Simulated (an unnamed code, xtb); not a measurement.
# Relative energy of two isomers of C2H9NSSi

Structure I: `C[Si@@H](N)CS`, a singlet. Structure II: `C[Si](C)(N)S`, a singlet. Both are isolated molecules in the gas phase, relaxed with B3LYP-D3(BJ)/def2-SVP; the shapes shown needn't be the lowest conformers.

I (Å):

```xyz
14

C    -1.7772   -0.0884    1.2263
C     1.0890   -0.9852    0.4575
N     0.2044    1.8135    0.1945
S     0.6296   -2.7567    0.2700
Si   -0.3503    0.1706    0.0388
H    -2.6676    0.4903    0.9319
H    -2.0511   -1.1546    1.2455
H    -1.4904    0.2129    2.2467
H    -0.7866   -0.2121   -1.3481
H    -0.4819    2.5503    0.3327
H     0.9584    2.1513   -0.3974
H     1.9986   -0.7614   -0.1239
H     1.3504   -0.8612    1.5206
H     0.1265   -2.6608   -0.9836
```

II (Å):

```xyz
14

C    -0.7822   -0.3529    0.7797
C     2.2942   -0.8763    0.5233
N     0.5629   -0.7516   -1.8078
S     1.0153    2.1067   -0.1841
Si    0.7741   -0.0684   -0.2248
H    -0.6829    0.0684    1.7925
H    -1.6555    0.1202    0.3022
H    -0.9834   -1.4325    0.8667
H     2.4696   -0.4973    1.5418
H     3.1968   -0.6596   -0.0717
H     2.1704   -1.9706    0.5691
H    -0.2103   -0.4202   -2.3794
H     1.3858   -0.8810   -2.3909
H     2.1503    2.1142   -0.9211
```

Runs give these differences E(II) − E(I): GFN2-xTB −75.3 kJ/mol; HF/STO-3G −103.2 kJ/mol (at GFN2-xTB geometries); r2SCAN-D4/def2-SVP −132.9 kJ/mol (at GFN2-xTB geometries).

Q: Estimate E(II) − E(I) at the level CCSD(T)/def2-SVP + ΔMP2/def2-TZVPP.

A: Calculated at CCSD(T)/def2-SVP + ΔMP2/def2-TZVPP: E(II) − E(I) = −126.4 kJ/mol, so structure II lies lower.

How the difference moves with the method:

```json
{"level": "GFN2-xTB", "geometry": "GFN2-xTB", "E(II) − E(I) (kJ/mol)": "−75.3", "departure from the last row (kJ/mol)": "+51.1", "job, with rough time for the two": "optimisation"}
{"level": "HF/STO-3G", "geometry": "GFN2-xTB", "E(II) − E(I) (kJ/mol)": "−103.2", "departure from the last row (kJ/mol)": "+23.2", "job, with rough time for the two": "single point, 0.4 s"}
{"level": "r2SCAN-D4/def2-SVP", "geometry": "GFN2-xTB", "E(II) − E(I) (kJ/mol)": "−132.9", "departure from the last row (kJ/mol)": "−6.5", "job, with rough time for the two": "single point, 5.6 s"}
{"level": "B3LYP-D3(BJ)/def2-SVP", "geometry": "B3LYP-D3(BJ)/def2-SVP", "E(II) − E(I) (kJ/mol)": "−124.5", "departure from the last row (kJ/mol)": "+1.9", "job, with rough time for the two": "optimisation, 63 s"}
{"level": "HF/def2-SVP", "geometry": "B3LYP-D3(BJ)/def2-SVP", "E(II) − E(I) (kJ/mol)": "−128.9", "departure from the last row (kJ/mol)": "−2.5", "job, with rough time for the two": "part of the CCSD(T) run"}
{"level": "MP2/def2-SVP", "geometry": "B3LYP-D3(BJ)/def2-SVP", "E(II) − E(I) (kJ/mol)": "−128.3", "departure from the last row (kJ/mol)": "−1.9", "job, with rough time for the two": "part of the CCSD(T) run"}
{"level": "CCSD(T)/def2-SVP", "geometry": "B3LYP-D3(BJ)/def2-SVP", "E(II) − E(I) (kJ/mol)": "−122.7", "departure from the last row (kJ/mol)": "+3.7", "job, with rough time for the two": "single point"}
{"level": "CCSD(T)/def2-SVP + ΔMP2/def2-TZVPP", "geometry": "B3LYP-D3(BJ)/def2-SVP", "E(II) − E(I) (kJ/mol)": "−126.4", "departure from the last row (kJ/mol)": "", "job, with rough time for the two": "single point, 54 s"}
```

As drawn, II has 1 S–Si, 1 C–H in place of 1 C–S, 1 Si–H.

None of the levels shown reverses the order. The largest departure from CCSD(T)/def2-SVP + ΔMP2/def2-TZVPP is that of GFN2-xTB, 51.1 kJ/mol. The last row adds to CCSD(T) the change of the MP2 difference between the two basis sets, here −3.7 kJ/mol.

With thermal terms from frequencies at re-optimised GFN2-xTB minima (ideal gas, soft modes damped towards free rotors, one conformer each, 298.15 K, 1 atm): the zero-point term adds +4.8 kJ/mol; ΔH is −119.4 and ΔG −124.6 kJ/mol.

The correlated steps freeze 13 core orbitals. Mirror images aren't counted in ΔG. Programs: unnamed code, xtb 6.7.1; the last row on 2 threads of Arm Neoverse V2 on a shared host.
